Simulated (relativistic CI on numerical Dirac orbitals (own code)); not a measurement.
## Energy levels of Fm IX

These numbers are calculated, not measured: Dirac-Coulomb-Breit CI, KLI orbitals optimised for each configuration, QED by a radiative potential, unscaled Slater integrals (own radial code, finite nucleus).

CI space (outside the closed core [Xe] 4f14 5d10 6p6): 5f6 6s2, 5f5 6s2 6d, 5f8, 5f7 6s, 5f5 6s2 7s, 5f5 6s2 7d, 5f4 6s2 7s2, 5f3 6s2 6d 7s2, 5f3 6s2 7s2 7d. Double excitations out of closed p, d and f shells are left out; levels of such configurations are missing from the list, as are those of other unlisted configurations, and high levels can miss mixing partners.

The lowest level is 5f6 6s2 5D_0, with 43 % of that term; Hund's rules for 5f6 6s2 give 7F with J = 0, of which the calculation keeps J, while another term leads.

| No. | Configuration | Term | J | E (eV) | % | Landé g | jj configuration (%) |
| --- | --- | --- | --- | --- | --- | --- | --- |
| 1 | 5f6 6s2 | 5D | 0 | 0.0000 | 43 |  | 5f5/2^6 (76) |
| 2 | 5f6 6s2 | 7F | 1 | 0.9841 | 56 | 1.497 | 5f5/2^5 5f7/2 (77) |
| 3 | 5f6 6s2 | 7F | 2 | 1.8085 | 72 | 1.473 | 5f5/2^4 5f7/2^2 (58) |
| 4 | 5f6 6s2 | 7F | 3 | 2.4516 | 78 | 1.456 | 5f5/2^4 5f7/2^2 (45) |
| 5 | 5f6 6s2 | 7F | 4 | 2.9635 | 77 | 1.442 | 5f5/2^4 5f7/2^2 (40) |
| 6 | 5f6 6s2 | 7F | 0 | 3.3137 | 55 |  | 5f5/2^4 5f7/2^2 (55) |
| 7 | 5f6 6s2 | 7F | 5 | 3.3394 | 69 | 1.424 | 5f5/2^4 5f7/2^2 (39) |
| 8 | 5f6 6s2 | 7F | 6 | 3.4198 | 45 | 1.339 | 5f5/2^5 5f7/2 (42) |
| 9 | 5f6 6s2 | 5D | 1 | 4.5491 | 37 | 1.420 | 5f5/2^4 5f7/2^2 (39) |
| 10 | 5f6 6s2 | 5L | 6 | 4.6266 | 33 | 0.966 | 5f5/2^5 5f7/2 (44) |
| 11 | 5f6 6s2 | 3F | 2 | 5.3360 | 33 | 0.755 | 5f5/2^5 5f7/2 (49) |
| 12 | 5f6 6s2 | 5H | 3 | 5.5890 | 28 | 0.864 | 5f5/2^5 5f7/2 (50) |
| 13 | 5f6 6s2 | 5D | 2 | 5.6323 | 60 | 1.367 | 5f5/2^4 5f7/2^2 (54) |
| 14 | 5f6 6s2 | 5L | 7 | 5.7596 | 53 | 0.993 | 5f5/2^4 5f7/2^2 (86) |
| 15 | 5f6 6s2 | 5H | 5 | 5.7966 | 21 | 1.035 | 5f5/2^4 5f7/2^2 (48) |
| 16 | 5f6 6s2 | 5H | 4 | 5.8985 | 26 | 0.963 | 5f5/2^5 5f7/2 (40) |
| 17 | 5f6 6s2 | 5L | 6 | 6.1956 | 29 | 1.084 | 5f5/2^4 5f7/2^2 (42) |
| 18 | 5f6 6s2 | 5D | 3 | 6.4252 | 39 | 1.237 | 5f5/2^4 5f7/2^2 (53) |
| 19 | 5f6 6s2 | 5L | 8 | 6.4558 | 60 | 1.049 | 5f5/2^4 5f7/2^2 (59) |
| 20 | 5f6 6s2 | 5L | 10 | 6.6280 | 40 | 1.104 | 5f5/2^4 5f7/2^2 (79) |
| 21 | 5f6 6s2 | 5G | 4 | 6.6767 | 29 | 1.131 | 5f5/2^4 5f7/2^2 (43) |
| 22 | 5f6 6s2 | 5G | 5 | 6.8585 | 17 | 1.070 | 5f5/2^4 5f7/2^2 (43) |
| 23 | 5f6 6s2 | 5L | 9 | 6.8770 | 63 | 1.103 | 5f5/2^4 5f7/2^2 (47) |
| 24 | 5f6 6s2 | 5G | 2 | 6.9044 | 34 | 1.071 | 5f5/2^4 5f7/2^2 (52) |
| 25 | 5f6 6s2 | 5D | 0 | 7.0479 | 59 |  | 5f5/2^3 5f7/2^3 (49) |
| 26 | 5f6 6s2 | 5G | 3 | 7.1539 | 34 | 1.167 | 5f5/2^3 5f7/2^3 (41) |
| 27 | 5f6 6s2 | 5H | 7 | 7.1635 | 36 | 1.141 | 5f5/2^3 5f7/2^3 (65) |
| 28 | 5f6 6s2 | 5H | 4 | 7.3082 | 25 | 0.929 | 5f5/2^4 5f7/2^2 (71) |
| 29 | 5f6 6s2 | 5K | 6 | 7.3935 | 23 | 1.090 | 5f5/2^4 5f7/2^2 (61) |
| 30 | 5f6 6s2 | 5H | 3 | 7.3976 | 30 | 0.935 | 5f5/2^3 5f7/2^3 (53) |
| 31 | 5f6 6s2 | 5I | 5 | 7.4403 | 36 | 1.057 | 5f5/2^4 5f7/2^2 (66) |
| 32 | 5f6 6s2 | 5G | 4 | 7.5059 | 31 | 1.029 | 5f5/2^4 5f7/2^2 (55) |
| 33 | 5f6 6s2 | 5K | 5 | 7.5547 | 35 | 1.002 | 5f5/2^4 5f7/2^2 (54) |
| 34 | 5f6 6s2 | 5F | 1 | 7.6413 | 58 | 0.419 | 5f5/2^3 5f7/2^3 (51) |
| 35 | 5f6 6s2 | 3K | 8 | 7.9498 | 24 | 1.072 | 5f5/2^4 5f7/2^2 (57) |
| 36 | 5f6 6s2 | 5I | 6 | 7.9623 | 25 | 1.082 | 5f5/2^4 5f7/2^2 (68) |
| 37 | 5f6 6s2 | 5G | 2 | 8.0492 | 49 | 0.742 | 5f5/2^4 5f7/2^2 (48) |
| 38 | 5f6 6s2 | 5D | 4 | 8.0659 | 35 | 1.221 | 5f5/2^3 5f7/2^3 (52) |
| 39 | 5f6 6s2 | 5K | 7 | 8.1593 | 33 | 1.086 | 5f5/2^4 5f7/2^2 (54) |
| 40 | 5f6 6s2 | 5I | 8 | 8.1648 | 41 | 1.142 | 5f5/2^3 5f7/2^3 (46) |
| 41 | 5f6 6s2 | 5K | 6 | 8.1990 | 30 | 1.036 | 5f5/2^4 5f7/2^2 (47) |
| 42 | 5f6 6s2 | 3O | 10 | 8.2503 | 47 | 1.024 | 5f5/2^3 5f7/2^3 (76) |
| 43 | 5f6 6s2 | 5G | 3 | 8.3317 | 31 | 0.986 | 5f5/2^3 5f7/2^3 (48) |
| 44 | 5f6 6s2 | 5P | 2 | 8.3407 | 24 | 1.116 | 5f5/2^4 5f7/2^2 (57) |
| 45 | 5f6 6s2 | 5H | 5 | 8.4209 | 39 | 1.066 | 5f5/2^3 5f7/2^3 (69) |

Energies count from the lowest computed level. Filled j subshells are mostly left out of the jj labels.

The mean weight of the leading LS term, summed over parents, in these 45 levels is 41 %, and that of the leading jj configuration (from the same eigenvectors) 54 %, so jj coupling describes them better and the LS labels are nominal.

At this charge configurations can still be misplaced by up to about 7 % of their energy. Terms inside the open d or f shell come out 10 to 20 % too wide with unscaled integrals. Levels and lines within the n = 5 or 6 shells can be off by up to 10 % or somewhat more, and those that change n by about 2 %, since core polarisation is missing.

LS names give the leading component of a level, which can be under half, so a name can repeat, a term be missing and a line seem to break the LS rules.

The calculation behind this took 5.4 s on one thread of Intel Xeon 6975P-C (Granite Rapids). The host was shared, so the time is rough.
